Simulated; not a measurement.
Reactions of CH8GaNSi, SMILES `C[SiH2][GaH][NH2]`.

Program: an electronic-structure code. Geometries: PBE0-D4/def2-TZVP. ΔE: electronic, gas phase. CCSD(T)/CBS adds triple-zeta CCSD(T) − MP2 to the extrapolated MP2 energy (def2 sets, frozen cores). This one scheme is used for every species. Elements past krypton have def2 core potentials. For Ga, Ge, Se, Sn outer-core shells are correlated without core-valence functions, which leaves a few kJ/mol of doubt a bond. Scalar relativity is left out up to krypton. One conformer a species, not always the lowest. Close contacts that the SMILES don't draw, and that count in the energies: H···Al 1.95 Å in `CB[NH][AlH2]`.

**Question.** Order these by ΔE at CCSD(T)/CBS, lowest first. (An estimate is asked.)
A. `C[SiH2][GaH][NH2]` + `C#[C][GeH2][GaH2]` → `C#[C][GeH2][GaH][NH2]` + `C[SiH2][GaH2]`
B. `C[SiH2][GaH][NH2]` + `ClC[SiH2][SeH]` → `[NH2][GaH][CH2]Cl` + `C[SiH2][SiH2][SeH]`
C. `C[SiH2][GaH][NH2]` + `[NH2][SnH3]` → `[NH2][GaH][NH][SnH3]` + `C[SiH3]`
D. `C[SiH2][GaH][NH2]` + `[CH3][AlH][NH][AlH2]` → `[CH3][AlH][NH][SiH2]C` + `[NH2][GaH][AlH2]`
E. `C[SiH2][GaH][NH2]` + `C=C[Se]C=N` → `C=C[Se][SiH2]C` + `N=[CH][GaH][NH2]`
F. `C[SiH2][GaH][NH2]` + `CB[NH][AlH2]` → `C[SiH2]B[NH][AlH2]` + `[CH3][GaH][NH2]`
G. `C[SiH2][GaH][NH2]` + `C=N` → `N=[CH][GaH][NH2]` + `C[SiH3]`
H. `C[SiH2][GaH][NH2]` + `C[NH][GeH2][NH2]` → `[NH2][GaH][SiH3]` + `C[NH][GeH2][NH]C`

**Answer.** E (-55.2 kJ/mol), C (-43.4 kJ/mol), A (-0.5 kJ/mol), B (+20.4 kJ/mol), G (+29.3 kJ/mol), D (+38.0 kJ/mol), F (+50.1 kJ/mol), H (+73.7 kJ/mol).

Largest T1 diagnostic: 0.015, for `[NH2][GaH][AlH2]`.

Wall times of runs on species here (5 to 15 atoms): PBE0-D4/def2-TZVP relaxation (23 runs), 2.9 s to 2.7 min each on 2 to 4 threads, plus one NVIDIA H100 GPU for 4 of the runs; PBE0-D4/def2-TZVP vibrational analysis (16 runs), 11 s to 3.6 min each on 2 to 4 threads, plus one NVIDIA H100 GPU for one of the runs. They ran on various AMD EPYC, Arm Neoverse and Intel Xeon processors (where recorded). Some hosts and some GPUs were shared, and the program was a development build.
